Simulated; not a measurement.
`S[SiH2]BCCl` at its PBE0-D4/def2-TZVP geometry, where that method's forces vanish. Charge 0, multiplicity 1.

| atom | x (Å) | y (Å) | z (Å) |
| --- | --- | --- | --- |
| S1 | 0.5257 | -1.9264 | -1.4047 |
| Si2 | 1.3430 | -0.0947 | -0.6161 |
| B3 | 0.0666 | 0.8248 | 0.6340 |
| C4 | -1.1774 | 0.0585 | 1.1729 |
| Cl5 | -1.8546 | 0.9174 | -0.2962 |
| H6 | -0.5303 | -1.3318 | -1.9863 |
| H7 | 1.8037 | 0.7819 | -1.7281 |
| H8 | 2.5499 | -0.5560 | 0.1267 |
| H9 | 0.2843 | 1.9189 | 1.0633 |
| H10 | -1.7248 | 0.4153 | 2.0402 |
| H11 | -1.2861 | -1.0080 | 0.9943 |

Q: For each bond, give half the difference of the two atoms' forces along it (eV/Å; positive pushes the atoms apart) under PBE-D4, r2SCAN-D4, B3LYP-D4, ωB97M-V in def2-TZVPP. (An estimate is asked.)

A: the program gave:
```json
{"bond": "S1–Si2", "length (Å)": "2.155", "PBE-D4": "0.15", "r2SCAN-D4": "0.06", "B3LYP-D4": "0.21", "ωB97M-V": "0.09"}
{"bond": "S1–H6", "length (Å)": "1.344", "PBE-D4": "0.25", "r2SCAN-D4": "0.01", "B3LYP-D4": "-0.03", "ωB97M-V": "-0.09"}
{"bond": "Si2–B3", "length (Å)": "2.009", "PBE-D4": "-0.13", "r2SCAN-D4": "-0.03", "B3LYP-D4": "0.01", "ωB97M-V": "0.01"}
{"bond": "Si2–H7", "length (Å)": "1.489", "PBE-D4": "0.09", "r2SCAN-D4": "-0.02", "B3LYP-D4": "-0.10", "ωB97M-V": "-0.13"}
{"bond": "Si2–H8", "length (Å)": "1.490", "PBE-D4": "0.12", "r2SCAN-D4": "-0.01", "B3LYP-D4": "-0.11", "ωB97M-V": "-0.13"}
{"bond": "B3–C4", "length (Å)": "1.557", "PBE-D4": "0.07", "r2SCAN-D4": "0.11", "B3LYP-D4": "0.14", "ωB97M-V": "0.16"}
{"bond": "B3–Cl5", "length (Å)": "2.137", "PBE-D4": "0.11", "r2SCAN-D4": "0.18", "B3LYP-D4": "0.42", "ωB97M-V": "0.19"}
{"bond": "B3–H9", "length (Å)": "1.195", "PBE-D4": "0.06", "r2SCAN-D4": "-0.06", "B3LYP-D4": "-0.16", "ωB97M-V": "-0.15"}
{"bond": "C4–Cl5", "length (Å)": "1.832", "PBE-D4": "0.21", "r2SCAN-D4": "0.26", "B3LYP-D4": "0.48", "ωB97M-V": "0.22"}
{"bond": "C4–H10", "length (Å)": "1.086", "PBE-D4": "0.09", "r2SCAN-D4": "-0.06", "B3LYP-D4": "-0.11", "ωB97M-V": "-0.11"}
{"bond": "C4–H11", "length (Å)": "1.087", "PBE-D4": "0.10", "r2SCAN-D4": "-0.05", "B3LYP-D4": "-0.11", "ωB97M-V": "-0.11"}
```

B3LYP here is the variant with VWN-RPA as its local correlation; programs differ in this.

Wall-clock times of runs on this molecule (11 atoms): PBE-D4/def2-TZVPP single point, 3.4 s; PBE0-D4/def2-TZVPP single point, 4.4 s; r2SCAN-D4/def2-TZVPP single point, 7 s; B3LYP-D4/def2-TZVPP single point, 7.5 s; wB97M-V/def2-TZVPP single point, 16 s; PBE0-D4/def2-TZVP relaxation, 45 s. They ran on 4 threads of Arm Neoverse V1. The hosts were shared with other jobs. The program was a development build.
